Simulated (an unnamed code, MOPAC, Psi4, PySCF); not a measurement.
Species: C$_{5}$H$_{8}$, charge 0, multiplicity 1. SMILES: C=C/C=C\C
Structure (B3LYP-D3(BJ)/def2-TZVP (unnamed code) minimum search):
```
C
C 1 1.3390
H 2 1.0858 1 117.29
H 1 1.0862 2 117.83 3 0.00
C 1 1.4510 4 115.37 2 180.00
C 5 1.3352 1 123.78 4 0.00
H 6 1.0816 5 121.69 1 -180.00
H 6 1.0840 7 116.95 5 -180.00
H 5 1.0844 6 118.57 7 0.00
C 2 1.4949 3 115.19 1 180.00
H 10 1.0884 2 113.08 3 180.00
H 10 1.0941 11 107.94 9 122.64
H 10 1.0941 11 107.94 12 114.72
```

Property: enthalpy of formation at 298 K, in kcal/mol. Set-up: 6-31G* and kin with 6d, 5d where marked; dispersion terms only where a functional's name holds one; spin-orbit terms left out; 6-311+G** with 5d; LANL2DZ all-electron up to Ne; valence correlation only; non-relativistic; UHF or UKS for open shells. Ab initio and DFT rows: single points at B3LYP-D3(BJ) geometries (unnamed code), with unscaled harmonic terms from B3LYP/6-31G* (unnamed code) at its own minima, enthalpies of formation by atomisation with measured atoms. Semi-empirical rows: MOPAC heats of formation at their own minima for 298 K. The Hartree-Fock reference of C=C/C=C\C is unstable towards a lower, spin-broken solution.

Measured values: CRC Handbook, as tabulated in the package chemicals; they hold spin-orbit and core effects, anharmonicity and other conformers. 

Value to compare with, the measured value: 19.5 kcal/mol.

```csv
level,program,enthalpy of formation at 298 K (kcal/mol),error
AM1,MOPAC,20.9,1.4
PM6,MOPAC,19.5,0.0
HF/STO-3G,unnamed code,151.9,132.4
HF/LANL2DZ,unnamed code,392.9,373.4
SVWN5/6-31G*,unnamed code,-160.9,-180.4
PBE/3-21G,unnamed code,-0.7,-20.2
BLYP/6-31G*,unnamed code,31.4,11.9
BP86/6-31G* (5d),PySCF,-17.1,-36.6
B3LYP/6-31+G*,unnamed code,36.9,17.4
B3LYP/cc-pVDZ,unnamed code,44.4,24.9
PBE0/6-311+G**,unnamed code,19.8,0.3
wB97X-D/6-311+G**,Psi4,31.5,12.0
MP2/3-21G,unnamed code,180.9,161.4
wB97M-V/def2-TZVPD,unnamed code,21.7,2.2
```

Among the 13 habitual levels, HF/LANL2DZ lies farthest from the measured value (373.4 kcal/mol); 9 of 13 lie above it, and their mean absolute error is 74.8 kcal/mol, the median 20.2. One case shows no general order.

The levels are drawn from those run, B3LYP/6-31G* more often than the rest, none by its result; left out are runs that failed, that the program found above a lower state of the same kind, or whose <S^2> lies over 0.5 above the pure value.
